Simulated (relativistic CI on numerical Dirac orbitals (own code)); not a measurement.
**Line list: Electric-dipole lines, Ds⁶⁺**

Method of calculation: Dirac-Coulomb-Breit CI, orbitals from a KLI potential per configuration, model QED (radiative potential, 1s self-energy scaled to tabulated hydrogen-like ionisation energies), unscaled Slater integrals (own radial code, finite nucleus).

CI space (outside the closed core [Xe] 4f14 5d10 5f14 6s2): 6p6 6d4, 6p6 6d3 7s, 6p6 6d3 6f, 6p6 6d3 7p, 6p6 6d2 7s 7p, 6p5 6d5, 6p6 6d3 6g, 6p6 6d3 7d, 6p6 6d3 8s, 6p6 6d3 8p, 6p6 6d2 6f 7s, 6p6 6d3 7f, 6p6 6d3 5g, 6p6 6d2 7s2, 6p6 6d 6f 7s2, 6p6 6d 7s2 7p, 6p6 6d 6g 7s2, 6p6 6d 7s2 7d, 6p6 6d2 7p2, 6p6 6d 7s 7p2, 6p6 6d 6f 7p2, 6p6 6d 7p3, 6p6 6d 6g 7p2, 6p6 6d 7p2 7d. Double excitations out of closed p, d and f shells are left out; levels of such configurations are missing from the list, as are those of other unlisted configurations, and high levels can miss mixing partners.

| λ vac (nm) | Lower | Upper | A (s⁻¹) | E lower (eV) | E upper (eV) |
| --- | --- | --- | --- | --- | --- |
| 48.143 | 6p6 6d4 3G_5 [21] | 6p6 6d3 7p 3F°_4 [184] | 6.93e+09 | 9.9251 | 35.6786 |
| 48.422 | 6p6 6d4 1I_6 [25] | 6p6 6d3 7p 1H°_5 [186] | 7.84e+09 | 10.3008 | 35.9059 |
| 49.297 | 6p6 6d4 3H_4 [8] | 6p6 6d3 7p 3G°_3 [129] | 6.31e+09 | 5.8444 | 30.9950 |
| 49.500 | 6p6 6d4 1I_6 [25] | 6p6 6d3 7p 3H°_6 [179] | 5.77e+09 | 10.3008 | 35.3482 |
| 49.605 | 6p6 6d4 3H_5 [11] | 6p6 6d3 7p 3G°_4 [139] | 7.87e+09 | 6.6959 | 31.6902 |
| 49.970 | 6p6 6d4 3H_6 [12] | 6p6 6d3 7p 1H°_5 [143] | 1.11e+10 | 7.1367 | 31.9486 |
| 50.657 | 6p6 6d4 5D_3 [5] | 6p6 6d3 7p 3D°_2 [114] | 4.21e+09 | 3.9153 | 28.3906 |
| 50.727 | 6p6 6d4 3F_4 [4] | 6p6 6d3 7p 3G°_3 [113] | 5.38e+09 | 3.7519 | 28.1934 |
| 58.951 | 6p6 6d4 3H_5 [11] | 6p6 6d3 7p 3G°_5 [107] | 2.25e+09 | 6.6959 | 27.7277 |
| 60.000 | 6p6 6d4 3H_4 [8] | 6p6 6d3 7p 3H°_4 [99] | 3.51e+09 | 5.8444 | 26.5084 |
| 60.033 | 6p6 6d3 7s 5F_2 [20] | 6p6 6d2 7s 7p 5F°_2 [122] | 6.74e+09 | 9.3478 | 30.0005 |
| 60.385 | 6p6 6d3 7s 5F_5 [37] | 6p6 6d2 7s 7p 3G°_5 [154] | 4.63e+09 | 12.7830 | 33.3153 |
| 61.262 | 6p6 6d4 3F_4 [4] | 6p6 6d3 7p 3F°_4 [87] | 4.18e+09 | 3.7519 | 23.9902 |
| 61.563 | 6p6 6d4 3H_6 [12] | 6p6 6d3 7p 3I°_6 [104] | 2.43e+09 | 7.1367 | 27.2761 |
| 61.755 | 6p6 6d4 5D_2 [3] | 6p6 6d3 7p 5D°_3 [85] | 2.16e+09 | 3.3439 | 23.4205 |
| 61.999 | 6p6 6d4 3P_0 [1] | 6p6 6d3 7p 3D°_1 [69] | 3.56e+09 | 0.0000 | 19.9979 |
| 64.536 | 6p6 6d3 7s 5F_4 [32] | 6p6 6d3 7p 5G°_5 [133] | 5.21e+09 | 12.0769 | 31.2884 |
| 65.014 | 6p6 6d3 7s 3H_5 [46] | 6p6 6d3 7p 5G°_6 [164] | 7.05e+09 | 15.1842 | 34.2547 |
| 65.191 | 6p6 6d3 7s 3H_6 [53] | 6p6 6d3 7p 3I°_7 [183] | 7.06e+09 | 16.6113 | 35.6297 |
| 65.736 | 6p6 6d3 7s 5F_5 [37] | 6p6 6d3 7p 3H°_6 [138] | 6.42e+09 | 12.7830 | 31.6441 |

Terms are leading LS components. Brackets give the number of a level in order of energy, since labels repeat. The list gives strong lines, with weight on those to low levels, without lines whose two gauges differ by over a factor of 2.5, among the lowest 200 of 2924 levels, so that lines to higher ones, which can be the strongest, are missing. Levels whose partners in the same complex of configurations lie outside the list can be far off, and so can their lines. Rates are taken at the computed energies, electric ones in the length gauge.

At this charge configurations can still be misplaced by up to about 7 % of their energy. Terms inside the open d or f shell come out 10 to 20 % too wide with unscaled integrals. Levels and lines within the n = 5 or 6 shells can be off by up to 10 % or somewhat more, and those that change n by about 2 %, since core polarisation is missing.

LS names give the leading component of a level, which can be under half, so a name can repeat, a term be missing and a line seem to break the LS rules.

Time and hardware: the calculation behind this took 7.7 s of wall time on one thread of Arm Neoverse N1. The host was shared with other jobs, which can slow a run.
